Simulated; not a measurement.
The francium ion Fr31+, configuration [Kr] 4d10 4f10. All-electron calculation, scalar-relativistic Kohn-Sham, PBE, spin-polarised, spherical densities, finite nucleus; open shells are filled with parallel spins first (spin-orbit coupling, left out, can overturn this in heavy ions); Fermi nuclear charge, rms radius 5.6951 fm. Program: a radial shooting solver on a logarithmic mesh with Libxc functionals.

Normalised radial functions P(r) = r R(r), r in bohr:

r	4s down	4p up
0.001351	0.3072	0.0146
0.001952	0.3823	0.0263
0.002797	0.4589	0.0469
0.004042	0.5260	0.0836
0.005793	0.5547	0.1448
0.00837	0.5043	0.2464
0.012	0.3265	0.3954
0.01733	-0.0201	0.5927
0.02484	-0.4710	0.7753
0.0359	-0.8220	0.8048
0.05145	-0.6796	0.4671
0.07434	0.1766	-0.3296
0.1074	1.1342	-1.1020
0.154	0.8459	-0.8490
0.2224	-0.9097	0.6947
0.3188	-2.0403	1.9093
0.4606	-1.3507	1.4845
0.6603	-0.3513	0.4753
0.954	-0.0274	0.0496

4s down: eigenvalue -2036.8 eV, 3 radial nodes at r = 0.0170, 0.0700, 0.187 bohr, <r> = 0.343 bohr, 90 % of the charge inside 0.489 bohr. 4p up: eigenvalue -1771.4 eV, 2 radial nodes at r = 0.0650, 0.192 bohr, <r> = 0.363 bohr, 90 % of the charge inside 0.522 bohr.

Timing: the calculation behind this took 0.22 s on one thread (processor not recorded).
